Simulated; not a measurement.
Geometry optimisation, DFT PBE-D3(BJ), scalar-relativistic, plane waves, PAW.

The input (input.yaml):

```yaml
accuracy: low
crystal:
  lattice:
    - [6.506109, 0.0, 0.0]
    - [0.0, 6.506109, 0.0]
    - [0.0, 0.0, 6.506109]
  atoms:
    - { symbol: O, position: [0.7730885, 0.0967985, 0.5537344] }
    - { symbol: H, position: [0.7169862, 0.2269813, 0.5992016] }
    - { symbol: H, position: [0.7560083, 0.0998927, 0.4058797] }
    - { symbol: O, position: [0.0866109, 0.0878303, 0.2992935] }
    - { symbol: H, position: [0.0770555, 0.0410885, 0.440312] }
    - { symbol: H, position: [-0.0289812, 0.1804085, 0.2841269] }
    - { symbol: O, position: [0.9769605, 0.4936442, 0.8976256] }
    - { symbol: H, position: [0.839914, 0.4375008, 0.8825099] }
    - { symbol: H, position: [0.9842336, 0.5995007, 0.7932043] }
    - { symbol: O, position: [0.3142587, -0.0052255, 0.927456] }
    - { symbol: H, position: [0.3321713, 0.1419539, 0.9408599] }
    - { symbol: H, position: [0.4298894, -0.0624887, 1.0017041] }
    - { symbol: O, position: [0.6440509, 0.6403869, 0.6529513] }
    - { symbol: H, position: [0.5936268, 0.7284846, 0.5440544] }
    - { symbol: H, position: [0.7905937, 0.6324961, 0.6279464] }
    - { symbol: O, position: [0.409662, 0.5313768, 0.099029] }
    - { symbol: H, position: [0.3261976, 0.4378793, 0.0186908] }
    - { symbol: H, position: [0.4073671, 0.473083, 0.235992] }
    - { symbol: O, position: [0.8972936, 0.484001, 0.3074526] }
    - { symbol: H, position: [1.0302405, 0.4532665, 0.247931] }
    - { symbol: H, position: [0.8032935, 0.3955922, 0.2332219] }
    - { symbol: O, position: [0.359049, 0.9127523, 0.4649466] }
    - { symbol: H, position: [0.3030512, 0.7801426, 0.4269833] }
    - { symbol: H, position: [0.2938613, 0.943414, 0.595226] }
    - { symbol: Mg, position: [0.8148098, 0.8882419, 0.9328969] }
    - { symbol: Cl, position: [0.2732383, 0.4296308, 0.5985364] }
    - { symbol: Cl, position: [0.4877341, 0.1580458, 0.2437494] }
basis:
  ecutwfc: 420.0
kpoints:
  mp_grid: { grid: [1, 1, 1] }
hamiltonian:
  xc: pbe
  dispersion: d3bj
scf:
  occupations: { method: fermi_dirac, width: 0.05 }
  lower_state_search: "off"
relax:
  f_tol: 0.3
  max_steps: 15
  adjacent_minimum: "off"
```

Launched with:

```bash
$ dft run input.yaml --threads 1 --pin off --max-ram 3072MiB --backend cpu --events-out ev --progress --plain --runs-dir out
```

Task: Where does it end, and by what steps?

Result: It did not converge within its limit. Limits of this set-up: coarse k mesh, low accuracy level. After 14 steps the energy has fallen by 11.066 eV; Cl27 moved furthest, 1.52 Å. Joined: O1–Mg25 (2.83 → 2.05 Å), O7–Mg25 (2.79 → 2.13 Å), O10–Mg25 (3.32 → 2.08 Å), Mg25–Cl27 (3.42 → 2.37 Å).

```tsv
step	energy less start (eV)	largest force component (eV/Å)	accepted
0	0.0000	3.282	yes
1	-2.3651	2.600	yes
2	-4.0254	2.020	yes
3	-5.4937	2.063	yes
4	-6.7667	1.917	yes
5	-7.8077	1.261	yes
6	-8.5976	0.781	yes
7	-9.2952	0.659	yes
8	-9.8458	0.929	yes
9	-10.2861	1.053	yes
10	-10.6569	1.092	yes
11	-10.8859	0.662	yes
12	-10.9736	1.423	yes
13	-10.8968	3.616	no
14	-11.0655	1.691	yes
```

```xyz
27
Lattice="6.5061 0.0000 0.0000 0.0000 6.5061 0.0000 0.0000 0.0000 6.5061" Properties=species:S:1:pos:R:3
O 5.362 0.810 4.189
H 4.470 1.216 4.148
H 5.667 0.611 3.264
O 0.322 0.378 1.876
H 1.197 0.192 2.296
H 0.224 1.358 1.897
O 6.235 3.905 6.205
H 5.488 3.330 5.944
H 7.012 3.494 5.694
O 1.089 -0.208 5.548
H 1.320 0.745 5.319
H 1.660 -0.419 6.319
O 4.598 4.601 4.261
H 3.798 5.000 3.813
H 5.005 4.010 3.576
O 2.792 3.694 0.864
H 2.652 3.356 -0.089
H 2.550 2.852 1.352
O 5.591 2.994 2.242
H 6.029 3.564 1.564
H 4.814 2.653 1.739
O 2.368 5.600 3.219
H 2.060 4.739 2.875
H 1.895 5.704 4.087
Mg 5.567 5.836 5.599
Cl 1.839 2.530 4.539
Cl 3.984 0.500 0.408
```

The run took 17 s on 1 thread of Intel(R) Xeon(R) Platinum 8488C (Sapphire Rapids), with other jobs on the host, peak memory 0.44 GiB.
